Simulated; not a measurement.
`[NH2][Zn][O]CF` + `CCCC` → `[CH3][Zn][NH2]` + `CCCOCF`  (formal exchange of groups at a Zn–O bond)

Isolated molecules relaxed with PBE0-D4/def2-TZVP; ΔE leaves out vibrations. CCSD(T)/CBS adds triple-zeta CCSD(T) − MP2 to the extrapolated MP2 energy (def2 sets, frozen cores). DFT in def2-TZVPP. B3LYP here is the variant with VWN-RPA as its local correlation; programs differ in this. Scalar relativity is left out up to krypton. Each species was taken in one conformer, which may not be the lowest.

```csv
level,ΔE (kcal/mol)
r2SCAN,22.2
B3LYP,21.2
CCSD/def2-TZVPP,23.5
HF/def2-QZVPP,26.8
```

Question: What does CCSD(T)/CBS give? (Best estimate.)

Answer: Computed: +23.4 kcal/mol. The listed levels differ from it by -1.2, -2.2, 0.1, 3.4 kcal/mol.

Largest T1 diagnostic among the species: 0.015.

In def2-TZVPP, CCSD(T) changes the Hartree–Fock value by −3.2 kcal/mol (the triples alone add −0.6 kcal/mol) and MP2 by −3.1 kcal/mol. From PBE to PBE0 (25 % exact exchange), in def2-TZVPP and without D4, ΔE moves by +1.4 kcal/mol.

Wall-clock times of runs on species here: PBE0-D4/def2-TZVP vibrational analysis (3 runs), 43 s to 3.1 min each. They ran on 2 to 4 threads of AMD EPYC 7R13 or Arm Neoverse V2 (where recorded), plus one NVIDIA H100 GPU for one of the runs. Some shared hosts and GPUs; development build.
